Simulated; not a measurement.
Reactions of C$_{4}$H$_{9}$Al (`CCC=[CH][AlH2]`).

Isolated molecules relaxed with PBE0-D4/def2-TZVP; ΔE leaves out vibrations. CCSD(T)/CBS is the MP2 limit (def2-TZVPP, def2-QZVPP) plus CCSD(T) − MP2 in def2-TZVPP, frozen cores. This one scheme is used for every species, atoms too. Double bonds are as drawn, so ΔE can hold a change between cis and trans. Functionals use def2-TZVPP. No spin–orbit coupling; open shells (•) take unrestricted orbitals. Spin–orbit coupling would lower the free atoms: a little for Al, C. For Br outer-core shells are correlated without core-valence functions, so the limit isn't a true one: a few kJ/mol of doubt a bond, and 10 to 20 or more in all where bonds break to atoms. Scalar relativity is left out up to krypton. One conformer a species, not always the lowest. Close contacts that the SMILES don't draw, and that count in the energies: Al···F 2.08 Å in `C=C(F)[SiH2][O][AlH2]`; S···Al 2.50 Å in `[AlH2][O]CS[SiH3]`.

```csv
reaction,CCSD(T)/CBS(def2) (eV)
`CC/C=[CH]/[AlH2]` → `C=[CH][Al]([CH3])[CH3]`,-0.76
`CC/C=[CH]/[AlH2]` + `C=C(F)[SiH2]O` → `C=C(F)[SiH2][O][AlH2]` + `C=CCC`,-1.81
`CC/C=[CH]/[AlH2]` + HBr → `CC/C=C\Br` + `[AlH3]`,?
`CC/C=[CH]/[AlH2]` + NH₃ → `CC/C=C/N` + `[AlH3]`,0.72
`CC/C=[CH]/[AlH2]` → Al• + 4 C• + 9 H•,54.55
`CC/C=[CH]/[AlH2]` + `SS` → `CCSS` + `C=[CH][AlH2]`,0.05
`CC/C=[CH]/[AlH2]` + `CCCS` → `CCC[S][AlH2]` + `C=CCC`,-1.09
`CC/C=[CH]/[AlH2]` + H₂ → `C=[CH][AlH2]` + ethane,-0.45
`CC/C=[CH]/[AlH2]` + `OCS[SiH3]` → `[AlH2][O]CS[SiH3]` + `C=CCC`,?
`CC/C=[CH]/[AlH2]` + `O[SiH](O)F` → `CO[SiH](O)F` + `C/C=[CH]/[AlH2]`,?
```

(1) Fill in the missing values. (Best estimate.)

Largest T1 diagnostic: 0.018, for Al•.

## Answers

(1) The calculation gave: `CC/C=[CH]/[AlH2]` + HBr → `CC/C=C\Br` + `[AlH3]`: +0.66 eV; `CC/C=[CH]/[AlH2]` + `OCS[SiH3]` → `[AlH2][O]CS[SiH3]` + `C=CCC`: -1.55 eV; `CC/C=[CH]/[AlH2]` + `O[SiH](O)F` → `CO[SiH](O)F` + `C/C=[CH]/[AlH2]`: +0.60 eV.

Wall-clock times of runs on species here (2 to 14 atoms): PBE0-D4/def2-TZVPP single point (22 runs), 0.05 to 4.9 s each on 2 to 4 threads; PBE0-D4/def2-TZVP relaxation (22 runs), 0.15 s to 1.8 min each on 2 to 4 threads; MP2/def2-QZVPP single point (15 runs), 16 to 45 s each on 2 to 4 threads; CCSD(T)/def2-TZVPP single point (22 runs), 0.1 s to 15 min each on 2 to 4 threads, plus one NVIDIA H100 GPU for one of the runs. They ran on various AMD EPYC, Arm Neoverse and Intel Xeon processors (where recorded). Some hosts and some GPUs were shared, and the program was a development build.
